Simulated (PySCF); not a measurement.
A side-by-side comparison of computed properties.

First species: C₆H₆FN.
Bonds: N1–C2, C2–C3 (aromatic), C3–C4 (aromatic), C4–C5 (aromatic), C5–C6 (aromatic), C6–C7 (aromatic), C7–F8, C2–C7 (aromatic). Hydrogens: H9, H10 on N1; H11 on C3; H12 on C4; H13 on C5; H14 on C6.

Second species: C5H4FN.
Geometry (GFN2-xTB, Å), atoms numbered from 1 in this order:
```xyz
11
C5H4FN angstrom
F      2.5695    0.2483    0.0212
C      1.2394    0.0430    0.0061
C      0.3753    1.1245    0.0327
C     -0.9829    0.8531    0.0155
C     -1.3941   -0.4719   -0.0247
N     -0.5566   -1.4942   -0.0494
C      0.7402   -1.2504   -0.0351
H      0.7610    2.1321    0.0665
H     -1.7044    1.6546    0.0338
H     -2.4438   -0.7314   -0.0368
H      1.4019   -2.1051   -0.0558
```

Levels: wB97X-D/def2-SVPD for dipole moment, HOMO energy, LUMO energy, HOMO–LUMO gap, static isotropic polarisability and electronic spatial extent ⟨r²⟩ about the centre of nuclear charge; TDDFT wB97X-D/def2-SVPD for lowest singlet excitation; TDA wB97X-D/def2-SVPD for lowest triplet excitation (Tamm–Dancoff); GFN2-xTB for rotational constant A and rotational constant C. Geometries: GFN2-xTB. All species are isolated and taken at one optimised geometry, non-relativistic unless stated; the electronic structure was computed with PySCF and density fitting.

The conformers computed, where there is a choice (atom-mapped SMILES and torsion angles):
- `[NH2:1][c:2]1[cH:3][cH:4][cH:5][cH:6][c:7]1[F:8]`: H–N1–C2–C3 165°, H–N1–C2–C3 22°

(1) Which of the two has the higher rotational constant A, and by how much?

(2) Which of the two has the higher ⟨r²⟩, and by how much?

(3) Which has the higher dipole moment?

(4) Which has the higher static isotropic polarisability?

(5) Which of the two has the higher rotational constant C, and by how much?

(6) Which of the two has the higher LUMO energy, and by how much?

(7) Which has the higher HOMO–LUMO gap?

(8) Which has the higher T1 energy?

Results:

(1) The second: 5.913 GHz against 3.305 GHz, a difference of 2.608 GHz.

(2) The first: 850 bohr² against 619 bohr², a difference of 231 bohr².

(3) The second: 2.08 D against 1.72 D, a difference of 0.36 D.

(4) The first: 77.8 au against 61.5 au, a difference of 16.3 au.

(5) The second: 1.829 GHz against 1.338 GHz, a difference of 0.491 GHz.

(6) The first: 1.52 eV against 0.61 eV, a difference of 0.91 eV.

(7) The second: 10.12 eV against 9.37 eV, a difference of 0.75 eV.

(8) The second: 4.37 eV against 4.00 eV, a difference of 0.37 eV.

On the first: S1 lies 4.37 eV below the HOMO–LUMO gap; its leading configuration is HOMO→LUMO, weight 0.83. The vertical singlet–triplet gap S1 − T1 is 1.00 eV (TDDFT singlet less Tamm–Dancoff triplet; S1: HOMO→LUMO, weight 0.83; T1: HOMO→LUMO, weight 0.45, beside HOMO→LUMO+1, weight 0.39).

On the second: The vertical singlet–triplet gap S1 − T1 is 0.68 eV (TDDFT singlet less Tamm–Dancoff triplet; S1: HOMO−1→LUMO, weight 0.98; T1: HOMO−1→LUMO, weight 0.93). No computed singlet falls in the visible range (750 to 380 nm, 1.65 to 3.26 eV); S1 lies 1.79 eV above its blue end.

Run times: of two timed runs behind this (TDDFT wB97X-D/def2-SVPD; inputs of 11 to 14 atoms), the shorter needed 25 s of wall time and the longer 40 s, on one thread (processor not recorded).
